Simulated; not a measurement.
Mulliken charges of CH$_{6}$AlFSn, SMILES `[CH3][SnH2][AlH][F]` from B3LYP/def2-TZVPP (PBE0-D4/def2-TZVP geometry).

```tsv
atom	x (Å)	y (Å)	z (Å)	charge (e)
C1	0.512	1.745	-0.074	-0.572
Sn2	-0.835	0.073	0.049	0.409
Al3	0.420	-2.267	0.033	0.556
F4	-0.527	-3.621	0.090	-0.354
H5	1.089	1.695	-0.998	0.118
H6	-0.058	2.674	-0.062	0.124
H7	1.198	1.738	0.773	0.118
H8	-1.766	0.253	1.478	-0.137
H9	-1.934	0.184	-1.262	-0.136
H10	1.983	-2.526	-0.023	-0.127
```

Task: By hand: the dipole of these point charges (1 e Å = 4.8032 D).

Result: Σ q r = (0.301, 0.051, -0.013) e Å, of length 0.306 e Å = 1.47 D.

Task: How does the dipole of the full density compare? (Best estimate.)

Result: The calculation gave: (0.260, 0.323, -0.019) e Å, 1.99 D; the point charges give 0.74 times that, at 42° from its direction.

Point charges leave out the atoms' own dipoles, such as those of lone pairs, and Mulliken's split depends on the basis, so the two needn't agree.

B3LYP here is the variant with VWN-RPA as its local correlation; programs differ in this.

Wall-clock times of runs on this molecule (10 atoms): PBE0-D4/def2-TZVPP single point, 1.9 s; PBE0-D4/def2-TZVP relaxation, 15 s; PBE0-D4/def2-TZVP vibrational analysis, 82 s. They ran on 4 threads of Intel Xeon Platinum 8488C. The hosts were shared, so the times are rough. The program was a development build.
